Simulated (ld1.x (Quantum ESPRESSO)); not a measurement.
**rubidium (Rb): PAW pseudisation with LDA (PZ), scalar-relativistic reference atom.**

Rb, PAW, made with ld1.x (Quantum ESPRESSO) 7.5 (LDA (PZ), scalar-relativistic). Core [Kr], reference 5s1 5p0. Waves: 5s (bound): rcut 3.10, rcutus 3.30 bohr; 5s channel at 4.75 Ry: rcut 3.10, rcutus 3.30 bohr; 5p (bound, empty): rcut 4.30, rcutus 4.65 bohr; 5p channel at 0.35 Ry: rcut 4.30, rcutus 4.65 bohr; 4d channel at 0.05 Ry: rcut 3.65, rcutus 4.15 bohr. Local part: all-electron potential smoothed inside 2.90 bohr (lloc = -2). Core correction: Bessel-smoothed model core inside 2.70 bohr. Augmentation charge: PSQ, inside the norm-conserving radii.

All-electron outer shells of the reference configuration (LDA (PZ), scalar-relativistic, ld1.x):

```json
{"shell": "4p", "level (eV)": "-16.03", "outermost node (bohr)": "0.64", "outermost maximum (bohr)": "1.42"}
{"shell": "5s", "level (eV)": "-2.37", "outermost node (bohr)": "1.79", "outermost maximum (bohr)": "4.22"}
{"shell": "5p", "level (eV)": "-0.79", "outermost node (bohr)": "2.20", "outermost maximum (bohr)": "6.14"}
```

(1) Does the generator finish with these settings?

Results:

(1) No. ld1.x (Quantum ESPRESSO) 7.5 stopped with "new_paw_hamiltonian: negative rho": the spherical valence density built from the smooth waves and the augmentation charge turned negative at some radius.

The calculation behind this lasted 0.2 s of wall time on one thread (processor not recorded).
